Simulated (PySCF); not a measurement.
Here is a job for PySCF.
```python
from pyscf import gto, scf, cc

mol = gto.M(
    atom='''
C     1.05833802    0.47727651    0.97110393
C     0.96501957   -0.69868733    0.01191923
Si   -0.84211903   -0.37976868   -0.77270691
C    -0.31879072    0.99011582    0.58104385
H     1.86318259    1.16764572    0.73806192
H     1.13584709    0.18482051    2.01377110
H     1.68976193   -0.65965217   -0.79669617
H     0.94572194   -1.66504962    0.50831183
H    -1.87958013   -1.31092150   -0.34989867
H    -0.85038746    0.07979365   -2.15504985
H    -0.29912040    1.95664619    0.08499323
H    -1.04316039    0.95124873    1.39000123
''',
    basis='sto-3g',
    charge=1,
    spin=1,
    verbose=4,
)

mf = scf.UHF(mol)
mf.kernel()

mycc = cc.CCSD(mf)
mycc.kernel()
et = mycc.ccsd_t()
print('E(CCSD(T)) = %.10f' % (mycc.e_tot + et))
```

### Question
What total energy does CCSD(T)/STO-3G run with PySCF give?

### Answer
-402.4793 Eh

### Question
Estimate the number of basis functions that CCSD(T)/STO-3G returns for this input.

### Answer
32

### Question
What is the computed MP2 correlation energy (CCSD(T)/STO-3G)?

### Answer
-0.1967 Eh

### Question
What SCF-reference HOMO energy does CCSD(T)/STO-3G give?

### Answer
-15.78 eV

### Question
Estimate the SCF-reference Mulliken (on the basis functions themselves) charges in atom order that CCSD(T)/STO-3G returns for this input.

### Answer
C1 -0.10, C2 -0.20, Si3 0.83, C4 -0.20, H5 0.11, H6 0.11, H7 0.13, H8 0.13, H9 -0.05, H10 -0.05, H11 0.13, H12 0.13

### Question
Estimate the SCF-reference <S^2> that CCSD(T)/STO-3G returns for this input.

### Answer
0.770

These values belong to the state on which the SCF converged, which isn't shown to be the lowest.
